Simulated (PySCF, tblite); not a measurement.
Isomers of C3H4F3P, one GFN2-xTB conformer each. Single-point energies are computed at PBE0/pcSseg-1 (PySCF, gas phase, no added dispersion term), electronic only.

| SMILES | GFN2-xTB relative energy (kJ/mol) |
| --- | --- |
| CPC(F)=C(F)F | 19.1 |
| C/C=P\C(F)(F)F | 0.0 |

Conformers: `[CH3:1][PH:2][C:3]([F:4])=[C:5]([F:6])[F:7]` with C1–P2–C3–F4 63°.

Question: What does PBE0/pcSseg-1 give for the same structures?

Answer: 
```json
{"SMILES": "C/C=P\\C(F)(F)F", "PBE0/pcSseg-1 E (Eh)": "-756.97944", "PBE0/pcSseg-1 (kJ/mol)": "0.0", "GFN2-xTB (kJ/mol)": "0.0", "point group": "Cs"}
{"SMILES": "CPC(F)=C(F)F", "PBE0/pcSseg-1 E (Eh)": "-756.95137", "PBE0/pcSseg-1 (kJ/mol)": "73.7", "GFN2-xTB (kJ/mol)": "19.1", "point group": "C1"}
```

Both levels put the same isomer lowest. As drawn, the higher has a C=C bond outside aromatic rings, which the lower lacks.

Question: Which frontier levels, dipoles and rotational constants go with these structures?

Answer: 
```
        SMILES  HOMO (eV, PBE0/pcSseg-1)  LUMO (eV)  dipole (D)     A, B, C (MHz)
C/C=P\C(F)(F)F                     -7.86      -2.10        2.80  3270, 1755, 1440
  CPC(F)=C(F)F                     -6.98      -0.02        2.01  3556, 1399, 1115
```

Question: What happens when harmonic zero-point energies from GFN2-xTB frequencies are added?

Answer: 
```
        SMILES  ZPE (kJ/mol)  electronic (kJ/mol)  with ZPE (kJ/mol)
C/C=P\C(F)(F)F         174.7                  0.0                0.0
  CPC(F)=C(F)F         167.9                 73.7               66.9
```

The zero-point energies span 6.8 kJ/mol. The order is unchanged.

Wall times with 11 atoms in the input, where recorded: PBE0/pcSseg-1 NMR shielding in PySCF (2 runs), 18 to 52 s each. They ran on one thread of Arm Neoverse V1 (where recorded). Some hosts were shared with other jobs.
